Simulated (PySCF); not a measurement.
Ionisation energy of Bk⁸²⁺ by level of theory

Bk⁸²⁺ [Ne] 3s2 3p3 (4S) → Bk⁸³⁺ [Ne] 3s2 3p2 (3P), as a difference of total energies. Calculation: PySCF 2.14, in an uncontracted even-tempered set (16 s from 31 bohr⁻², ratio 2.5; 13 p from 40 bohr⁻², ratio 2.5; 4 d from 150 bohr⁻², ratio 2.7; 4 f from 230 bohr⁻², ratio 2.7); scalar relativity by spin-free X2C-1e. Correlated levels: outer shells: 1s2 frozen; virtual orbitals above 40 to 60 times the deepest correlated orbital energy dropped. The calculations carry no spin-orbit coupling.

```json
{"method": "UHF", "ionisation energy (eV)": "11974.5"}
{"method": "MP2 (outer shells)", "ionisation energy (eV)": "11975.4"}
{"method": "SCS-MP2 (outer shells)", "ionisation energy (eV)": "11975.1"}
{"method": "CCSD (outer shells)", "ionisation energy (eV)": "11975.3"}
{"method": "CCSD(T) (outer shells)", "ionisation energy (eV)": "11975.3"}
```

Spin-orbit coupling is strong in these open shells (close to jj coupling). The scalar numbers leave it out and a first-order estimate fails, so it can dominate the gap to the real levels.

The ground level that NIST lists for one species does not belong to the high-spin term computed here, so part of any gap is the choice of state.

Breit and QED terms and the two-electron picture change are absent.

For comparison: 11550 ± 170 eV (theoretical estimate listed by NIST; NIST Atomic Spectra Database, ionization energies).
